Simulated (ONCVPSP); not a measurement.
**Pseudopotential generation for iron (Fe): ONCV, PBE, scalar-relativistic.**

ONCVPSP 4.0.1 input, shortened (lines: element, Z, core and valence counts, functional; n l f; lmax; l rc ep ncon nbas qcut; lloc lpopt rc5 dvloc0; l nproj debl; icmod fcfact rcfact), PBE, scalar-relativistic:

```
  Fe 26.00    4    2        4      upf
    1    0    2.00
    2    0    2.00
    2    1    6.00
    3    0    2.00
    3    1    6.00
    3    2    5.00
    2
    0    1.35    0.04    5   10    4.30
    1    1.40    0.00    3    8   11.00
    2    1.35    0.00    3    8   13.80
    0    5    1.35    0.00
    0    0    0.50
    1    2    3.40
    2    2    3.00
    3    4.50    1.05
```

Q: Is a potential produced?

A: No. ONCVPSP 4.0.1 stopped with "optimize: ERROR ps0norm > uunorm, code will stop": the continuity conditions at rc already need more norm inside rc than the all-electron wave has, so norm conservation cannot be met. It happened in the s channel.

The ONCVPSP run behind this lasted 0.62 s of wall time on one thread (processor not recorded).
